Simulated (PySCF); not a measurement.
NICS in rings of unrelated molecules.

Definitions: NICS(0) = −σiso at the ring centroid; NICS(1) = −σiso and NICS(1)zz = −σzz at ±1 Å along the ring normal z. Level: GIAO PBE0/pcSseg-1 (PySCF, non-relativistic, gas phase) on the GFN2-xTB geometries, one conformer each. Atom numbers follow the mapped SMILES.

Problem. Order these rings by mean NICS(1)zz, lowest (most negative) first (ppm).
A. ring C6–C7–C8 in `[CH2:1]=[CH:2][CH2:3][N:4]([SiH3:5])[C:6]1=[CH:7][C@H:8]1[C:9]#[N:10]`
B. ring C6–C7–C8–C9–C10–C11 in `[CH3:1][c:2]1[c:3]([F:4])[pH:5][c:6]2[cH:7][cH:8][cH:9][cH:10][c:11]12`
C. ring C3–C4–C5–C6–C7–O8 in `[OH:1][CH2:2][C@H:3]1[CH2:4][CH2:5][CH2:6][CH2:7][O:8]1`
D. ring N5–C6–C7–O8–C9 in `[O:1]=[CH:2][O:3][CH2:4][n+:5]1[cH:6][cH:7][o:8][c:9]1[F:10]` (charge +1)
E. ring Si5–C6–C7–C10 in `[CH:1]#[C:2][CH2:3][NH:4][Si@H:5]1[CH2:6][C@H:7]([C:8]#[N:9])[CH2:10]1`
F. ring C2–P3–C4–C9–C10 in `[CH3:1][c:2]1[pH:3][c:4]2[cH:5][cH:6][cH:7][cH:8][c:9]2[c:10]1[F:11]`
G. ring C7–C8–C9 in `[CH2:1]=[CH:2][P@:3](=[O:4])([CH2:5][SiH3:6])[CH:7]1[CH2:8][CH2:9]1`

Solution. B (-27.4), G (-24.8), D (-21.5), A (-15.0), F (-3.9), C (2.7), E (4.4).

| SMILES | ring | NICS(0) | NICS(1) | NICS(1)zz | HOMA | rms pucker (Å) | ring atoms with four or more neighbours |
| --- | --- | --- | --- | --- | --- | --- | --- |
| Cc1c(F)[pH]c2ccccc12 | 6-membered carbocycle; formal bonds all aromatic | -8.1 | -11.0 | -27.4 | 0.98 | 0.00 | 0 |
| C=C[P@](=O)(C[SiH3])C1CC1 | 3-membered carbocycle; formal bonds all single | -45.1 | -9.1 | -24.8 | – | 0.00 | 3 |
| O=COC[n+]1ccoc1F | 5-membered ring with N and O; formal bonds all aromatic | -12.4 | -8.5 | -21.5 | 0.61 | 0.01 | 0 |
| C=CCN([SiH3])C1=C[C@H]1C#N | 3-membered carbocycle; formal bonds 1 double, 2 single | -36.0 | -7.4 | -15.0 | – | 0.00 | 1 |
| Cc1[pH]c2ccccc2c1F | 5-membered ring with P; bonds drawn aromatic by RDKit's count | -3.9 | -4.2 | -3.9 | -0.05 | 0.03 | 0 |
| OC[C@H]1CCCCO1 | 6-membered ring with O; formal bonds all single | -2.5 | -2.0 | 2.7 | – | 0.23 | 5 |
| C#CCN[Si@H]1C[C@H](C#N)C1 | 4-membered ring with Si; formal bonds all single | 1.0 | -0.6 | 4.4 | – | 0.07 | 4 |

NICS(0) gives another order. The isotropic NICS(1) gives the same order. HOMA uses Krygowski's 1993 parameters; it is left out where a ring has a four-coordinate atom, a triple bond, no multiple bond or a kind of bond without parameters. NICS(1) and NICS(1)zz are means over the two faces.

Run times: 7 timed runs behind this (PBE0/pcSseg-1 NMR shielding; inputs of 15 to 22 atoms) took 30 s to 2.4 min of wall time each (median 66 s), on one thread of various Arm Neoverse and Intel Xeon processors (where recorded). Some hosts were shared with other jobs.
